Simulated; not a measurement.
Results of a calculation; reference values are marked as such.
Question: Ra2+, 86 electrons, occupied as [Rn] (the NIST ground configuration). Level of theory: scalar-relativistic Kohn-Sham, Slater X-alpha with alpha = 0.962, spin-unpolarised, spherical densities, point nucleus (a radial shooting solver on a logarithmic mesh with Libxc functionals). Some entries of the table are withheld. Estimate them.

orbital  occ.  eigenvalue (eV)  <1/r> (bohr^-1)  r(max) (bohr)
1s          2        -104611.9            113.9       0.008762
2s          2        -19306.10            26.84        0.05152
2p          6        -16284.18            22.89        0.04352
3s          2        -4821.590            9.932         0.1454
3p          6        -3971.561              (1)         0.1470
3d         10        -3185.755            8.220         0.1198
4s          2        -1204.761            4.323         0.3244
4p          6        -925.6490            3.842         0.3445
4d         10        -628.1011            3.474         0.3478
4f         14        -305.8213            3.126         0.3047
5s          2        -266.3084            1.916         0.6824
5p          6              (2)            1.658         0.7571
5d         10         -89.6496            1.351         0.8674
6s          2         -51.6849           0.8038          1.487
6p          6         -31.9963           0.6467          1.777

Answer: 
(1) 3p <1/r> (bohr^-1): 8.810
(2) 5p eigenvalue (eV): -182.0087

The run behind this took 0.17 s (wall time) on one thread (processor not recorded).
